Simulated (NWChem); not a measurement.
```
               SMILES   formula  geometry optimised at
-  ------------------  --------  ---------------------
A  [NH2][Ga]([F])[Cl]  GaNH2ClF          PBE0/def2-SVP
B  [NH2][Al]([F])[Cl]  AlNH2ClF          PBE0/def2-SVP
C         [AlH2][SeH]    AlH3Se          PBE0/def2-SVP
D         [InH2][SeH]    InH3Se          PBE0/def2-SVP
```

Rank by static isotropic polarisability, lowest first, as NWChem gives it at PBE/def2-SVPD; def2 core potentials past Kr. Flexible species stand in one conformer each, which need not be the lowest.

B (47.6 bohr³), A (51.0 bohr³), C (63.3 bohr³), D (75.0 bohr³)
